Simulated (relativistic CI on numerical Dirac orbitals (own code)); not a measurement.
**Level scheme of Md¹⁰⁰⁺**

Method of calculation: Dirac equation for one electron, model QED (radiative potential, 1s self-energy scaled to tabulated hydrogen-like ionisation energies) (own radial code, finite nucleus).

Configuration list: 1s, 2s, 2p, 3s, 3p, 3d, 4s, 4p, 4d, 4f, 5s, 5p, 5d, 5f, 5g, 6s, 6p, 6d. Levels of other configurations are missing.

The lowest level is 1s 2S_1/2, with 100 % of that term; Hund's rules for 1s give 2S with J = 1/2, in agreement.

```
No.  Configuration  Term    J  E (10³ cm⁻¹)    %  Landé g  Lifetime (s)
  1             1s    2S  1/2             0  100    1.574              
  2             2p   2P°  1/2        980471  100    0.553      1.45e-17
  3             2s    2S  1/2        981625  100    1.890              
  4             2p   2P°  3/2       1038996  100    1.259      1.80e-17
  5             3p   2P°  1/2       1181034  100    0.618      5.51e-17
  6             3s    2S  1/2       1181374  100    1.954      5.10e-16
  7             3d    2D  3/2       1198459  100    0.766      1.15e-16
  8             3p   2P°  3/2       1198498  100    1.300      5.61e-17
  9             3d    2D  5/2       1202611  100    1.169      1.42e-16
 10             4p   2P°  1/2       1248525  100    0.640      1.36e-16
 11             4s    2S  1/2       1248663  100    1.976      8.28e-16
 12             4d    2D  3/2       1255755  100    0.781      2.58e-16
 13             4p   2P°  3/2       1255770  100    1.315      1.29e-16
 14             4f   2F°  5/2       1257522  100    0.839      6.27e-16
 15             4d    2D  5/2       1257527  100    1.183      3.22e-16
 16             4f   2F°  7/2       1258351  100    1.126      6.71e-16
 17             5p   2P°  1/2       1278671  100    0.650      2.72e-16
 18             5s    2S  1/2       1278740  100    1.986      1.39e-15
 19             5d    2D  3/2       1282313  100    0.787      4.89e-16
 20             5p   2P°  3/2       1282321  100    1.322      2.48e-16
 21             5f   2F°  5/2       1283219  100    0.845      1.19e-15
 22             5d    2D  5/2       1283222  100    1.189      6.12e-16
 23             5g    2G  7/2       1283646  100    0.877      2.14e-15
 24             5f   2F°  7/2       1283647  100    1.132      1.28e-15
 25             5g    2G  9/2       1283896  100    1.100      2.20e-15
 26             6p   2P°  1/2       1294614  100    0.655      4.77e-16
 27             6s    2S  1/2       1294653  100    1.991      2.22e-15
 28             6d    2D  3/2       1296694  100    0.791      8.31e-16
 29             6p   2P°  3/2       1296698  100    1.326      4.25e-16
 30             6d    2D  5/2       1297219  100    1.193      1.04e-15
```

Energies count from the lowest computed level; ° marks odd parity; lifetimes are radiative, by E1, M1, E2, M2 decay to levels of this space only; some are left blank where a channel outside the calculation adds to the decay or the decay crosses a small, uncertain gap.

Time and hardware: a run of the calculation behind this took 0.93 s on one thread (processor not recorded).
